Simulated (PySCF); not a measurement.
A GIAO shielding run with PySCF 2.14.0 with density-fitted response routines (density fitting, non-relativistic, gas phase) on SMILES BSB(C)P, CH7B2PS:

```
$ OMP_NUM_THREADS=1 python probes_run.py task.json out

{"job": {"kind": "nmr", "xc": "PBE0", "basis": "IGLO-III", "pop": true}, "charge": 0, "multiplicity": 1}
B      2.435747    -0.184043     0.543029
S      1.144874    -1.180397    -0.188323
B     -0.445059    -0.281062     0.022081
C     -1.736042    -1.143537    -0.192561
P     -0.556238     1.508290     0.676007
H      3.548124    -0.643940     0.500849
H      2.205006     0.874173     1.069461
H     -2.621384    -0.562242    -0.487715
H     -1.584928    -1.968981    -0.905134
H     -1.973049    -1.617112     0.779481
H      0.432649     2.147847    -0.117638
H     -1.686288     1.920527    -0.085137
```

Hardware: 1 thread of an Arm Neoverse V1, shared host. The job also computes population analyses, field gradients.

(1) How large is the calculation?

(2) How long does it take, and how much memory does it need?

(3) And these other runs on the same molecule and hardware: GIAO shielding at PBE0/6-311+G(2d,p); GIAO shielding at PBE0/6-31G*; GIAO shielding at PBE0/aug-cc-pVDZ; GIAO shielding at PBE0/cc-pVDZ; GIAO shielding at PBE0/cc-pVTZ; GIAO shielding at PBE0/def2-SVP?

## Answers

(1) 54 electrons, 263 basis functions and 720 auxiliary functions.

(2) 34 s of wall time, with 13 SCF cycles and 5 response iterations; peak memory 1 GiB. Times on a shared host scatter by some tens of per cent.

(3) PBE0/6-311+G(2d,p): 193 functions, 22 s; PBE0/6-31G*: 92 functions, 8.6 s; PBE0/aug-cc-pVDZ: 186 functions, 22 s; PBE0/cc-pVDZ: 113 functions, 11 s; PBE0/cc-pVTZ: 256 functions, 36 s; PBE0/def2-SVP: 113 functions, 9.6 s.
